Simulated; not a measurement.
Geometry optimisation, RKS PBE/6-31G*.

Input:

```yaml
crystal:
  periodic: [false, false, false]
  atoms:
    - { symbol: Si, position_ang: [-0.8793, 1.485, -0.8137] }
    - { symbol: B, position_ang: [-0.0263, 0.016, -0.0177] }
    - { symbol: C, position_ang: [0.2933, -0.9463, 1.2106] }
    - { symbol: C, position_ang: [1.0425, -1.2404, -0.0649] }
    - { symbol: H, position_ang: [-1.7737, 1.05, -1.9474] }
    - { symbol: H, position_ang: [-1.7623, 2.2126, 0.1838] }
    - { symbol: H, position_ang: [0.0975, 2.4796, -1.3386] }
    - { symbol: H, position_ang: [-0.4795, -1.5918, 1.5049] }
    - { symbol: H, position_ang: [0.976, -0.4456, 2.0278] }
    - { symbol: H, position_ang: [-0.64791, 0.48274, -0.89215] }
    - { symbol: H, position_ang: [2.0275, -0.9654, -0.1263] }
basis:
  gaussian: { orbitals: "6-31G*" }
hamiltonian:
  xc: pbe
relax:
  f_tol: 0.02
  max_steps: 50
```

Command:

```bash
$ dft run input.yaml --threads 1 --pin off --max-ram 2048MiB --backend cpu --events-out ev --progress --plain --runs-dir out
```

Where does it end, and by what steps?

It converged. After 25 steps the energy has fallen by 10.114 eV; H10 moved furthest, 1.82 Å. The start is strongly strained (largest force component 26 eV/Å), so its close contacts needn't be bonds. Parted: Si1–H10, B2–C3.

```csv
step,energy less start (eV),largest force component (eV/Å),accepted
0,0.0000,26.203,yes
1,-4.4942,10.428,yes
2,-6.4041,4.666,yes
3,-7.3045,2.260,yes
4,-7.6749,1.372,yes
5,-7.9811,0.888,yes
6,-8.2465,1.209,yes
7,-8.5557,1.168,yes
8,-8.8748,1.180,yes
9,-9.1561,1.198,yes
10,-9.4237,1.862,yes
11,-9.6483,1.431,yes
12,-9.8154,1.094,yes
13,-9.9248,1.735,yes
14,-9.9624,1.014,yes
15,-10.0620,0.412,yes
16,-10.0891,0.297,yes
17,-10.0070,0.736,no
18,-10.1054,0.103,yes
19,-10.1100,0.067,yes
20,-10.1115,0.139,yes
21,-10.1127,0.085,yes
22,-10.1136,0.029,yes
23,-10.1140,0.026,yes
24,-10.1139,0.040,no
25,-10.1141,0.008,yes
```

```xyz
11
Properties=species:S:1:pos:R:3
Si -0.876 1.653 -0.726
B 0.143 -0.083 -0.965
C 0.373 -0.781 1.481
C 0.609 -1.026 0.166
H -2.169 1.600 -1.499
H -1.227 2.051 0.684
H -0.082 2.792 -1.315
H 0.708 -1.455 2.280
H -0.171 0.114 1.805
H 0.397 -0.383 -2.110
H 1.162 -1.947 -0.074
```

Whether the end is a true minimum wasn't checked by a vibrational analysis.

The run took 82 s on 1 thread of Arm Neoverse V1, with other jobs on the host, peak memory 0.12 GiB.
